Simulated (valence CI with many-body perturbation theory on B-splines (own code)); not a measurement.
Results of a calculation; reference values are marked as such.
## Rg96+ in three bases

Method: valence CI with perturbative core correlation (CI+MBPT): five valence electrons over a frozen Dirac-Fock core [Ne], radial functions for each j: 9 s, 9 p, 8 d, 6 f, 3 g, 1 h, with the one-electron correlation potential Σ1 (screened to all orders), the two-electron term Σ2, the three-electron term Σ3, Breit, model QED; selected single and double excitations, second order for the rest, scaled by the run's own slope (own B-spline code, finite nucleus).

The last digits are not significant, and no measured levels were compared; by estimate large intervals hold to a few tenths of a per cent, small ones and those within an open d or f shell to about a per cent. Among the levels kept, up to 1500 cm⁻¹ of a level comes from second order outside the variational space, and about a tenth of that is noise between levels of different J, which matters for small intervals. The start configuration was taken from a lighter ion of the sequence.

The reference run has the lowest level (3s^2 3p1/2^2 3p3/2) J=3/2 and an ionisation energy of 15790.3 eV. Its largest variational space holds 20000 state functions.

Levels are named by their leading jj configuration (3d3/2^4 stands for four electrons in 3d with j = 3/2), which in mixed levels can hold well under half, so a name can repeat and another be missing. Letters in brackets count levels of one name in rising energy.

Changed runs:
A. basis 6 s, 6 p, 5 d, 3 f, 1 g
B. basis 5 s, 5 p, 4 d, 2 f

Excitation energies of the reference run in cm⁻¹, and shifts in cm⁻¹:

| Level | Reference | A | B |
| --- | --- | --- | --- |
| (3s^2 3p1/2^2 3d3/2) J=3/2 | 3156240 | +298 | +733 |
| (3s^2 3p1/2^2 3d5/2) J=5/2 | 7559900 | +463 | +1147 |
| (3s^2 3p1/2 3p3/2^2) J=3/2 | 22659500 | -1.0 | -415 |
| (3s^2 3p1/2 3p3/2^2) J=5/2 | 22788200 | +189 | +161 |
| (3s^2 3p1/2 3p3/2^2) J=1/2 | 23011500 | +108 | +222 |
| (3s 3p1/2^2 3p3/2^2) J=5/2 | 25378600 | -51 | -562 |
| (3s^2 3p1/2 3p3/2 3d3/2) J=3/2 [a] | 25642300 | +75 | -297 |
| (3s^2 3p1/2 3p3/2 3d3/2) J=5/2 [a] | 25737100 | +301 | +227 |
| (3s^2 3p1/2 3p3/2 3d3/2) J=1/2 [a] | 25751600 | +39 | -204 |
| (3s^2 3p1/2 3p3/2 3d3/2) J=1/2 [b] | 25824800 | +113 | -22 |
| (3s^2 3p1/2 3p3/2 3d3/2) J=3/2 [b] | 25838900 | +229 | +187 |
| (3s^2 3p1/2 3p3/2 3d3/2) J=7/2 | 25878800 | +564 | +1135 |
| Ionisation energy (eV) | 15790.3 | -0.038 | -0.16 |

Time and hardware: 3 timed runs behind this took 32 to 62 s of wall time each, on one thread of Arm Neoverse N1. The hosts were shared with other jobs.
